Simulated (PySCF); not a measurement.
Calculation: TPSSh-D3(BJ)/def2-TZVP // PBE-D3(BJ)/def2-SVP (PySCF). All species are isolated molecules in the gas phase. One relaxed conformer stands for a flexible species; it need not be the lowest. 

Reference species: [Hf(NH2)4] (neutral, multiplicity 1).

| Quantity | Result |
|---|---|
| HOMO–LUMO gap | 5.79 eV |
| LUMO | -0.09 eV |
| HOMO | -5.89 eV |

Changed species: [Hf(NH2)2(N(CH3)2)2] (2 of 4 NH2 replaced by N(CH3)2; the reference has 0 of 4 NH2 replaced by N(CH3)2).

**Question.** Give the shifts of the HOMO–LUMO gap, LUMO and HOMO.

**Answer.** the HOMO–LUMO gap falls by 0.56 eV, to 5.23 eV; the LUMO rises by 0.09 eV, to 0.00 eV; the HOMO goes up by 0.65 eV, to -5.24 eV.
